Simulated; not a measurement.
Mulliken charges of C₃H₆Se, SMILES `C1C[Se]C1` from ωB97M-V/def2-TZVPP (PBE0-D4/def2-TZVP geometry).

| atom | x (Å) | y (Å) | z (Å) | charge (e) |
| --- | --- | --- | --- | --- |
| C1 | -0.528 | 0.383 | -0.268 | -0.154 |
| C2 | -0.270 | -1.125 | -0.323 | -0.277 |
| Se3 | 0.940 | -1.011 | 1.234 | -0.015 |
| C4 | 0.717 | 0.814 | 0.512 | -0.277 |
| H5 | -0.655 | 0.867 | -1.241 | 0.088 |
| H6 | -1.420 | 0.581 | 0.329 | 0.110 |
| H7 | 0.290 | -1.440 | -1.204 | 0.136 |
| H8 | -1.133 | -1.772 | -0.179 | 0.127 |
| H9 | 0.577 | 1.585 | 1.267 | 0.127 |
| H10 | 1.566 | 1.065 | -0.124 | 0.136 |

**Question.** By hand: the dipole of these point charges (1 e Å = 4.8032 D).

**Answer.** Σ q r = (-0.089, 0.108, -0.145) e Å, of length 0.202 e Å = 0.97 D.

**Question.** How does the dipole of the full density compare? (Best estimate.)

**Answer.** The calculation gave: (-0.178, 0.204, -0.263) e Å, 1.81 D; the point charges give 0.54 times that, at 2° from its direction.

Point charges leave out the atoms' own dipoles, such as those of lone pairs, and Mulliken's split depends on the basis, so the two needn't agree.

Wall-clock times of runs on this molecule (10 atoms): PBE0-D4/def2-TZVPP single point, 2.8 s; wB97M-V/def2-TZVPP single point, 11 s; PBE0-D4/def2-TZVP relaxation, 51 s. They ran on 4 threads of Arm Neoverse V1. The hosts were shared, and the program was a development build.
